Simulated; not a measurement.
Species: Ra62+. Configuration: [Ar] 3d7 4s1 (not the ground configuration). All-electron calculation, scalar-relativistic Kohn-Sham, SCAN, spin-polarised, spherical densities, finite nucleus; open shells are filled with parallel spins first (spin-orbit coupling, left out, can overturn this in heavy ions); meta-GGA in the generalised Kohn-Sham scheme; Fermi nuclear charge, rms radius 5.7211 fm. Program: a radial shooting solver on a logarithmic mesh with Libxc functionals.

Normalised radial functions P(r) = r R(r), r in bohr:

| r | 3p up | 3p down | 3d down |
|---|---|---|---|
| 0.0008095 | 0.0131 | 0.0131 | 0.0001 |
| 0.0009127 | 0.0159 | 0.0159 | 0.0001 |
| 0.001021 | 0.0191 | 0.0190 | 0.0001 |
| 0.001151 | 0.0232 | 0.0231 | 0.0001 |
| 0.001298 | 0.0281 | 0.0280 | 0.0002 |
| 0.001452 | 0.0337 | 0.0336 | 0.0002 |
| 0.001637 | 0.0408 | 0.0407 | 0.0003 |
| 0.001845 | 0.0495 | 0.0494 | 0.0005 |
| 0.002064 | 0.0593 | 0.0591 | 0.0006 |
| 0.002327 | 0.0718 | 0.0716 | 0.0009 |
| 0.002624 | 0.0869 | 0.0867 | 0.0012 |
| 0.002935 | 0.1038 | 0.1035 | 0.0016 |
| 0.003309 | 0.1254 | 0.1251 | 0.0022 |
| 0.003731 | 0.1513 | 0.1509 | 0.0030 |
| 0.004173 | 0.1800 | 0.1796 | 0.0040 |
| 0.004705 | 0.2164 | 0.2159 | 0.0055 |
| 0.005305 | 0.2596 | 0.2590 | 0.0075 |
| 0.005934 | 0.3070 | 0.3062 | 0.0101 |
| 0.00669 | 0.3661 | 0.3653 | 0.0138 |
| 0.007543 | 0.4351 | 0.4340 | 0.0189 |
| 0.008437 | 0.5090 | 0.5078 | 0.0252 |
| 0.009513 | 0.5993 | 0.5978 | 0.0343 |
| 0.01073 | 0.7012 | 0.6996 | 0.0466 |
| 0.012 | 0.8069 | 0.8050 | 0.0617 |
| 0.01353 | 0.9305 | 0.9282 | 0.0832 |
| 0.01525 | 1.0630 | 1.0603 | 0.1116 |
| 0.01706 | 1.1917 | 1.1888 | 0.1461 |
| 0.01923 | 1.3301 | 1.3268 | 0.1939 |
| 0.02169 | 1.4619 | 1.4582 | 0.2555 |
| 0.02426 | 1.5707 | 1.5666 | 0.3283 |
| 0.02735 | 1.6606 | 1.6562 | 0.4259 |
| 0.03083 | 1.7089 | 1.7043 | 0.5472 |
| 0.03449 | 1.7026 | 1.6977 | 0.6843 |
| 0.03889 | 1.6247 | 1.6198 | 0.8590 |
| 0.04384 | 1.4582 | 1.4533 | 1.0635 |
| 0.04904 | 1.2120 | 1.2075 | 1.2800 |
| 0.05529 | 0.8460 | 0.8419 | 1.5350 |
| 0.06234 | 0.3776 | 0.3750 | 1.8053 |
| 0.06973 | -0.1380 | -0.1392 | 2.0611 |
| 0.07862 | -0.7429 | -0.7427 | 2.3199 |
| 0.08864 | -1.3588 | -1.3576 | 2.5423 |
| 0.09915 | -1.8956 | -1.8927 | 2.6957 |
| 0.1118 | -2.3731 | -2.3683 | 2.7798 |
| 0.126 | -2.6935 | -2.6900 | 2.7627 |
| 0.141 | -2.8175 | -2.8153 | 2.6469 |
| 0.159 | -2.7505 | -2.7504 | 2.4180 |
| 0.1792 | -2.4945 | -2.4970 | 2.0978 |
| 0.2005 | -2.1271 | -2.1316 | 1.7440 |
| 0.226 | -1.6609 | -1.6657 | 1.3439 |
| 0.2548 | -1.1909 | -1.1946 | 0.9630 |
| 0.285 | -0.8026 | -0.8049 | 0.6551 |
| 0.3214 | -0.4766 | -0.4772 | 0.3967 |
| 0.3624 | -0.2523 | -0.2524 | 0.2166 |
| 0.4053 | -0.1248 | -0.1242 | 0.1108 |
| 0.457 | -0.0515 | -0.0507 | 0.0476 |
| 0.5152 | -0.0181 | -0.0176 | 0.0176 |
| 0.5763 | -0.0059 | -0.0056 | 0.0060 |
| 0.6498 | -0.0015 | -0.0013 | 0.0016 |
| 0.7326 | -0.0003 | -0.0003 | 0.0003 |
| 0.8195 | -0.0001 | 0.0000 | 0.0001 |
| 0.9239 | 0.0000 | 0.0000 | 0.0000 |

3p up: eigenvalue -7701.5 eV, 1 radial node at r = 0.0678 bohr, <r> = 0.155 bohr, 90 % of the charge inside 0.230 bohr. 3p down: eigenvalue -7674.3 eV, 1 radial node at r = 0.0677 bohr, <r> = 0.155 bohr, 90 % of the charge inside 0.230 bohr. 3d down: eigenvalue -6936.2 eV, 0 radial nodes, <r> = 0.139 bohr, 90 % of the charge inside 0.213 bohr.

Empty levels of this run are not shown, since the potential may be unsettled where no density lies.

The run behind this took 0.25 s of wall time on one thread (processor not recorded).
